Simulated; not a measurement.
RhCp(isoprene) (C₁₀H₁₃Rh), 24 atoms. Hardware: 2 threads of AMD EPYC 7R13 on a shared host and a share (18 GiB) of an NVIDIA H100 80GB HBM3.

In the def2 sets Rh takes a core potential; there is no spin–orbit coupling. Correlated methods freeze 10 core orbitals; core or outer-core shells of Rh are correlated, in sets that lack core-valence functions. Single mean-field runs in def2-TZVP are fitted with def2-universal-jkfit.

Task: How many basis functions does each of these runs have, and roughly what does it cost? LC-ωPBE/def2-TZVP, charge -1 doublet at the geometry of the charge 0 singlet, energy, from earlier orbitals; HF/STO-3G, charge 0 singlet, energy; PBE-D4/def2-SVP, charge 0 triplet, relaxation, 17 steps; PBE with 15 % exact exchange/def2-SVP, charge 0 triplet, energy, from earlier orbitals; r2SCAN-D4/def2-TZVP, charge 0 triplet, energy, from earlier orbitals; r2SCAN-D4/def2-TZVP, charge 0 singlet, energy, from earlier orbitals; RPA@PBE/def2-TZVP, charge 0 triplet, energy, from earlier orbitals; PBE0-D4/def2-TZVP, charge -1 doublet, energy, from earlier orbitals; PBE with 10 % exact exchange/def2-SVP, charge 0 singlet, energy, from earlier orbitals; BHLYP-D4/def2-TZVP, charge 0 triplet, energy, from earlier orbitals; r2SCANh-D4/def2-TZVP, charge 0 singlet, energy, from earlier orbitals; r2SCANh-D4/def2-TZVP, charge 0 triplet, energy, from earlier orbitals.

Result: Other jobs shared the machine, so times can vary by a factor of up to 3. A dash marks memory too small to be measured apart from the calling script's.

```tsv
run	functions	fitting or Cholesky vectors	wall time	peak host memory (GiB)
HF/STO-3G, charge 0 singlet, energy	90	1247	1.1 s	–
PBE with 10 % exact exchange/def2-SVP, charge 0 singlet, energy, from earlier orbitals	236	2646	1.8 s	0.9
r2SCAN-D4/def2-TZVP, charge 0 singlet, energy, from earlier orbitals	428	1239	2.7 s	0.9
r2SCANh-D4/def2-TZVP, charge 0 singlet, energy, from earlier orbitals	428	1239	2.7 s	0.9
PBE with 15 % exact exchange/def2-SVP, charge 0 triplet, energy, from earlier orbitals	236	2655	2.9 s	0.95
BHLYP-D4/def2-TZVP, charge 0 triplet, energy, from earlier orbitals	428	1239	3.3 s	0.93
PBE0-D4/def2-TZVP, charge -1 doublet, energy, from earlier orbitals	428	1239	3.8 s	0.93
r2SCAN-D4/def2-TZVP, charge 0 triplet, energy, from earlier orbitals	428	1239	4.2 s	1.1
r2SCANh-D4/def2-TZVP, charge 0 triplet, energy, from earlier orbitals	428	1239	4.2 s	1.1
RPA@PBE/def2-TZVP, charge 0 triplet, energy, from earlier orbitals	428	3019	5.5 s	2.5
LC-ωPBE/def2-TZVP, charge -1 doublet at the geometry of the charge 0 singlet, energy, from earlier orbitals	428	1239	7 s	0.99
PBE-D4/def2-SVP, charge 0 triplet, relaxation, 17 steps	236	2646	31 s	0.93
```
